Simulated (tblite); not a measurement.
C₃H₈N₂Si.
SMILES with atom numbers: `[CH2:1]=[CH:2]/[CH:3]=[N:4]\[NH:5][SiH3:6]` (hydrogens: H7, H8 on C1; H9 on C2; H10 on C3; H11 on N5; H12, H13, H14 on Si6)

Computed with GFN2-xTB (tblite), gas phase: L-BFGS steps from a force-field or distance-geometry start until the largest atomic force falls under 0.01 eV/Å.

At the end of the run (lengths in Å): N4–N5 1.335, C3=N4 1.278, C2–C3 1.446, Si6–H12 1.464, N5–Si6 1.738, C1=C2 1.331, Si6–H14 1.462, C3–N4–N5 123.3°, N4–N5–Si6 119.6°, C1–C2–C3 122.8°, C2–C3–N4 129.7°, C1–C2–C3–N4 180°, C2–C3–N4–N5 0°, C3–N4–N5–Si6 180°.

**Question.** These geometries were met on the way; a selection of coordinates is given. Order them by energy above the end point, lowest first.
A. N4–N5 1.352, C3=N4 1.270, C2–C3 1.469, Si6–H12 1.482, N5–Si6 1.743, C1=C2 1.327, Si6–H14 1.475, C3–N4–N5 121.9°, N4–N5–Si6 123.4°, C1–C2–C3 121.5°, C2–C3–N4 130.0°, C1–C2–C3–N4 180°, C2–C3–N4–N5 -2°, C3–N4–N5–Si6 180°
B. N4–N5 1.340, C3=N4 1.281, C2–C3 1.454, Si6–H12 1.478, N5–Si6 1.742, C1=C2 1.334, Si6–H14 1.469, C3–N4–N5 122.8°, N4–N5–Si6 123.9°, C1–C2–C3 121.5°, C2–C3–N4 129.3°, C1–C2–C3–N4 180°, C2–C3–N4–N5 -1°, C3–N4–N5–Si6 180°
C. N4–N5 1.340, C3=N4 1.278, C2–C3 1.446, Si6–H12 1.461, N5–Si6 1.739, C1=C2 1.331, Si6–H14 1.459, C3–N4–N5 122.6°, N4–N5–Si6 123.0°, C1–C2–C3 122.6°, C2–C3–N4 130.6°, C1–C2–C3–N4 180°, C2–C3–N4–N5 0°, C3–N4–N5–Si6 180°
D. N4–N5 1.365, C3=N4 1.307, C2–C3 1.467, Si6–H12 1.486, N5–Si6 1.760, C1=C2 1.351, Si6–H14 1.481, C3–N4–N5 118.8°, N4–N5–Si6 120.7°, C1–C2–C3 119.5°, C2–C3–N4 129.7°, C1–C2–C3–N4 180°, C2–C3–N4–N5 -2°, C3–N4–N5–Si6 -179°
E. N4–N5 1.339, C3=N4 1.280, C2–C3 1.444, Si6–H12 1.468, N5–Si6 1.742, C1=C2 1.330, Si6–H14 1.459, C3–N4–N5 123.3°, N4–N5–Si6 123.8°, C1–C2–C3 121.9°, C2–C3–N4 129.5°, C1–C2–C3–N4 180°, C2–C3–N4–N5 0°, C3–N4–N5–Si6 180°

**Answer.** C (0.012 eV), E (0.022 eV), B (0.041 eV), A (0.072 eV), D (0.156 eV).

```json
{"step": "6", "E above end (eV)": "0.012", "rms distance from the end, all atoms (Å)": "0.044", "largest force (eV/Å)": "0.199", "rms shift of all bonds from the end (Å)": "0.003"}
{"step": "4", "E above end (eV)": "0.022", "rms distance from the end, all atoms (Å)": "0.051", "largest force (eV/Å)": "0.188", "rms shift of all bonds from the end (Å)": "0.003"}
{"step": "2", "E above end (eV)": "0.041", "rms distance from the end, all atoms (Å)": "0.056", "largest force (eV/Å)": "0.441", "rms shift of all bonds from the end (Å)": "0.007"}
{"step": "1", "E above end (eV)": "0.072", "rms distance from the end, all atoms (Å)": "0.058", "largest force (eV/Å)": "0.953", "rms shift of all bonds from the end (Å)": "0.014"}
{"step": "0", "E above end (eV)": "0.156", "rms distance from the end, all atoms (Å)": "0.062", "largest force (eV/Å)": "2.162", "rms shift of all bonds from the end (Å)": "0.019"}
```

Rows stand in the order of the answer.
